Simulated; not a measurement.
Someone proposes this structure and relaxes it. Cl2Ge2H2, drawn as [Cl][GeH]([Cl])[GeH].

```xyz
6

Cl    -0.9058     1.9793    -0.6356
Ge     1.5794    -0.7923    -0.5453
Cl    -2.1027    -1.3483    -0.6390
Ge    -0.5806    -0.0175     0.1361
H      2.6649     0.1705    -0.0004
H     -0.6552     0.0083     1.6841
```
Charge 0, spin multiplicity 1.

**Question.** Describe the outcome of relaxing it with PBE0/def2-TZVP, restricted.

**Answer.** After 17 energy evaluations the energy has fallen by 69.1 kJ/mol and it rearranges. Against the intended bonding: Newly counted as bonds: Cl1–Ge2 (3.72 → 2.52 Å). The end point (C1): minimum.

Final geometry:
```xyz
6

Cl    -0.1650     1.5558    -0.8391
Ge     1.5543    -0.2801    -1.0567
Cl    -2.3006    -1.2682    -0.4257
Ge    -0.4681    -0.4255     0.3365
H      2.2474     0.3021     0.2588
H     -0.8680     0.1159     1.7260
```

Another start of this set ends 28.49 kJ/mol lower at this level (bonds 3 Cl–Ge, 1 Ge–Ge, 2 Ge–H; C1). Bonds are judged by distance (1.2 times the sum of covalent radii, 1.32 for bridging hydrogen, 1.5 where pieces are held stiffly; atoms across a flat four-ring of two O, N, S or halogen bridges, and doubly bridged s-block atoms, are not joined).
